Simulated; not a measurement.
Input (PBE0/def2-QZVPP):
A basis named .json is the Basis Set Exchange file of that set.

Input:
```yaml
crystal:
  periodic: [false, false, false]
  atoms:
    - {symbol: W, position_ang: [-0.00000000, -0.00000000, -0.02254460]}
    - {symbol: H, position_ang: [0.00000000, 0.00000000, 1.66830005]}
basis:
  gaussian:
    orbitals: def2-QZVPP.json
hamiltonian:
  xc: {name: PBE0}
magnetization: {spin_polarized: true, initial_magnetization: 3}
```

End of the output:

```
integrals: 0.02 GiB planned
540 factors; their error is unknown
mean field: 0.34 GiB planned
mean field evaluation 1: about -1835.6151 eV, gradient 1.4e1 eV
mean field evaluation 2: about -1835.6065 eV, gradient 1.5e1 eV
mean field evaluation 4: about -1836.6467 eV, gradient 9.5e-1 eV
mean field evaluation 8: about -1836.6693 eV, gradient 3.9e-2 eV
mean field evaluation 16: about -1836.6693 eV, gradient 1.5e-4 eV
mean field evaluation 32: about -1836.9292 eV, gradient 6.0e-2 eV
mean field evaluation 64: about -1836.1137 eV, gradient 5.0e0 eV
mean field -1836.92980560 eV, -67.5059252402 hartree, gradient 4.4e-6 eV, S^2 4.512775; 12 other end points of the search recorded, 0 dependent functions left out
reference -1836.92983348 eV, -67.5059262646 hartree; 9, 6 occupied and 102, 105 virtual orbitals, 540 factors
Total energy: -1836.92983348 eV, -67.5059262646 hartree
```

The spin state was set by rule; other spins were not relaxed.

The determinant is spin-contaminated: <S^2> is 4.51 against 3.75 for a pure state.
